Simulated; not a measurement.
CH8Al2Ge, SMILES `[AlH2][CH2][AlH][GeH3]`. The species carries charge 0 and has multiplicity 1.

Z-matrix (Å, degrees):
```
C
Al 1 1.936
Al 1 1.938 2 118.0
H 1 1.097 2 107.3 3 -121.2
H 1 1.097 2 107.2 3 120.4
Ge 2 2.479 1 120.6 3 -89.6
H 2 1.591 1 119.8 3 88.6
H 3 1.588 1 119.8 2 86.9
H 3 1.588 1 120.1 2 -91.6
H 6 1.544 2 111.9 1 117.5
H 6 1.543 2 112.2 1 -123.7
H 6 1.542 2 113.2 1 -2.9
```

Task: What are the harmonic wavenumbers in cm⁻¹ at PBE0-D4/def2-TZVP (finite differences of forces, unscaled)? (Estimate.)

Result: The calculation gave: 26, 30, 83, 124, 143, 305, 320, 396, 418, 448, 522, 576, 620, 697, 714, 787, 790, 826, 882, 886, 887, 1342, 1902, 1916, 1921, 2113, 2119, 2125, 3028, 3105.

Task: Is this a minimum?

Result: Yes, all 30 modes are real.

Task: Give the ideal-gas thermochemistry at 298.15 K and 1 bar (rigid rotor, harmonic oscillator; point group C1, symmetry number 1).

Result: Zero-point energy 179.7 kJ/mol; H(298) − E = 207.3 kJ/mol; entropy 417.9 J/(mol·K), of which translation 171.1, rotation 120.6, vibration 126.2; G(298) − E = 82.7 kJ/mol. Modes under 100 cm⁻¹ are hindered rotations or soft bends, so the harmonic entropy is rough.

Task: And at 400, 500, 600, 800 and 1000 K?

Result: 
```tsv
T (K)	H − E (kJ/mol)	S (J/mol/K)	G − E (kJ/mol)
400	223.1	463.1	37.8
500	240.6	502.1	-10.5
600	259.6	536.8	-62.5
800	301.5	596.8	-176.0
1000	346.9	647.5	-300.6
```

Task: Rotational constants (cm⁻¹)?

Result: 0.1987, 0.02762, 0.02554.

Wall times of runs on this molecule (12 atoms): PBE0-D4/def2-TZVP relaxation, 61 s; PBE0-D4/def2-TZVP vibrational analysis, 3.8 min. They ran on 4 threads of Arm Neoverse V1. The hosts were shared with other jobs. The program was a development build.
